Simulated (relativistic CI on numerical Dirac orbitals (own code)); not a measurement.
## Line list: Electric-dipole lines, Fm18+

Calculated at this level of theory: Dirac-Coulomb-Breit CI, orbitals from a KLI potential per configuration, QED by a radiative potential, unscaled Slater integrals (own radial code, finite nucleus).

CI space (outside the closed core [Xe] 4f14): 5d10.5f2.6s2, 5d10.5f.6s2.6p, 5d10.5f4, 5d10.5f3.6s, 5d10.5f2.6s.6p, 5d10.5f.6s.6p2, 5d10.5f3.6p, 5d10.5f2.6s.6d, 5d10.5f.6s2.5g, 5d10.6s2.6p.6d, 5d10.5f.6s2.6d, 5d9.5f3.6s2, 5d10.6s2.6p2, 5d10.6s.6p3, 5d10.6s.6p2.6d, 5d10.5f2.6p2, 5d10.5f.6p3, 5d10.5f.5g.6p2, 5d10.5f.6p2.6d, 5d10.6s2.6d2, 5d10.6s.6p.6d2, 5d10.6s.6d3. Double excitations out of closed p, d and f shells are left out; levels of such configurations are missing from the list, as are those of other unlisted configurations, and high levels can miss mixing partners. Some configurations lack a partner that the ground configuration has and come out too high, among them 5d9.5f3.6s2.

```
λ vac (nm)                     Lower                       Upper   A (s⁻¹)        gf  Branching (%)
    32.382  5d10.5f.6s2.6p 3G_3 [11]  5d10.5f.6s.6p2 3G°_3 [160]  4.36e+08  4.79e-02            4.9
    35.860  5d10.5f.6s2.6p 3D_3 [15]  5d10.5f.6s.6p2 3G°_3 [160]  2.46e+09  3.32e-01           27.5
    36.379    5d10.5f3.6s 5I°_4 [19]         5d10.5f4 3F_4 [198]  1.62e+09  2.90e-01           31.6
    36.554    5d10.5f3.6s 5I°_4 [19]      5d10.5f3.6p 3H_4 [193]  2.48e+09  4.47e-01           31.7
    36.566  5d10.5f.6s2.6p 3G_4 [16]  5d10.5f.6s.6p2 3G°_3 [160]  5.51e+09  7.73e-01           61.7
    36.674  5d10.5f.6s2.6p 3G_3 [11]     5d10.5f3.6s 3F°_3 [147]  1.67e+09  2.35e-01           44.0
    37.383  5d10.5f.6s2.6p 3D_3 [15]  5d10.5f.6s.6p2 3F°_4 [157]  4.10e+09  7.72e-01           55.1
    37.523    5d10.5f3.6s 5I°_5 [20]         5d10.5f4 3F_4 [198]  2.63e+09  4.99e-01           51.2
    37.708    5d10.5f3.6s 5I°_5 [20]      5d10.5f3.6p 3H_4 [193]  4.07e+09  7.80e-01           51.9
    37.793    5d10.5f3.6s 5I°_5 [20]         5d10.5f4 5G_6 [192]  2.81e+08  7.82e-02           20.1
    38.097  5d10.5f.6s2.6p 3F_2 [13]     5d10.5f3.6s 3F°_3 [147]  7.63e+08  1.16e-01           20.1
    38.151  5d10.5f.6s2.6p 3G_4 [16]  5d10.5f.6s.6p2 3F°_4 [157]  3.31e+09  6.49e-01           44.5
    38.444  5d10.5f.6s2.6p 3G_3 [11]     5d10.5f3.6s 3F°_3 [142]  1.75e+09  2.72e-01           40.9
    38.785    5d10.5f3.6s 5I°_4 [19]      5d10.5f3.6p 5K_5 [179]  7.68e+09  1.90e+00           64.6
    38.797  5d10.5f.6s2.6p 3G_3 [11]  5d10.5f.6s.6p2 5G°_2 [139]  4.09e+09  4.61e-01           72.6
    39.147    5d10.5f3.6s 5I°_6 [22]         5d10.5f4 3I_6 [200]  2.09e+08  6.24e-02           27.7
    39.482    5d10.5f3.6s 5F°_1 [21]         5d10.5f4 3F_2 [196]  4.61e+08  5.38e-02           34.8
    39.899    5d10.5f3.6s 5I°_6 [22]         5d10.5f4 5G_6 [192]  4.02e+08  1.25e-01           28.7
    40.011  5d10.5f.6s2.6p 3F_2 [13]     5d10.5f3.6s 3F°_3 [142]  2.13e+09  3.58e-01           49.8
    40.088    5d10.5f3.6s 5I°_5 [20]      5d10.5f3.6p 5K_5 [179]  3.27e+09  8.66e-01           27.5
    40.353  5d10.5f.6s2.6p 3G_4 [16]     5d10.5f3.6s 1F°_3 [152]  5.48e+08  9.37e-02           31.8
    40.394  5d10.5f.6s2.6p 3F_2 [13]  5d10.5f.6s.6p2 5G°_2 [139]  1.22e+09  1.49e-01           21.7
    41.035    5d10.5f3.6s 5I°_5 [24]         5d10.5f4 3F_4 [198]  4.02e+08  9.14e-02            7.8
    41.256    5d10.5f3.6s 5I°_5 [24]      5d10.5f3.6p 3H_4 [193]  7.17e+08  1.65e-01            9.2
    41.359    5d10.5f3.6s 5I°_5 [24]         5d10.5f4 5G_6 [192]  3.17e+08  1.06e-01           22.7
    42.536  5d10.5f.6s2.6p 3D_3 [15]     5d10.5f3.6s 3F°_4 [144]  3.98e+08  9.70e-02           50.7
    43.200    5d10.5f3.6s 3I°_5 [31]      5d10.5f3.6p 3H_4 [193]  3.83e+08  9.63e-02            4.9
    43.533  5d10.5f.6s2.6p 3G_4 [16]     5d10.5f3.6s 3F°_4 [144]  2.89e+08  7.40e-02           36.9
    44.122    5d10.5f3.6s 5I°_5 [24]      5d10.5f3.6p 5K_5 [179]  5.38e+08  1.73e-01            4.5
    46.352    5d10.5f3.6s 3I°_5 [31]      5d10.5f3.6p 5K_5 [179]  2.35e+08  8.32e-02            2.0
```

Terms are leading LS components. Brackets give the number of a level in order of energy, since labels repeat. The list gives strong lines, with weight on those to low levels, without lines whose two gauges differ by over a factor of 2.5, among the lowest 200 of 2409 levels, so that lines to higher ones, which can be the strongest, are missing. Levels whose partners in the same complex of configurations lie outside the list can be far off, and so can their lines. Rates are taken at the computed energies, electric ones in the length gauge.

At this charge transitions that keep the count of f electrons are usually good to a few per cent. Terms inside the open d or f shell come out 10 to 20 % too wide with unscaled integrals. Levels that differ in their count of f electrons can be misplaced by several ten thousand cm⁻¹, since the correlation energy of f electrons is missing or only estimated; rates across such gaps can be off by orders of magnitude.

From the table, what is the radiative lifetime of 5d10.5f3.6p 3H_4?

The listed rates from this level add up to about 7.65e+09 s⁻¹, 98 % of its decay; with all channels τ = 1.28e-10 s.

LS names give the leading component of a level, which can be under half, so a name can repeat, a term be missing and a line seem to break the LS rules.

Timing: the calculation behind this took 5.2 s on one thread of Arm Neoverse N1. The host was shared with other jobs.
